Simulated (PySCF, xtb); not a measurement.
In(F)3(AsH3) (AsF3H3In), SMILES [AsH3].[F][In]([F])[F] (of its parts, which are bonded in the computed structure), neutral, multiplicity 1.

Harmonic wavenumbers (cm⁻¹) from GFN2-xTB (xtb) at its own minimum, in rising order: 20, 61, 75, 83, 111, 128, 139, 192, 231, 289, 345, 362, 867, 951, 977, 1848, 2014, 2026.

Problem. What does PySCF with B3LYP-D3(BJ)/def2-SVP give at its own minimum? (The exact figures need the calculation; the answer reports its results.)

Solution. 28, 28, 55, 118, 118, 124, 148, 294, 294, 576, 620, 620, 902, 1010, 1010, 2267, 2292, 2292. Paired by order, the mean absolute difference is 122 cm⁻¹ and the zero-point energies are 15.3 and 18.3 kcal/mol.
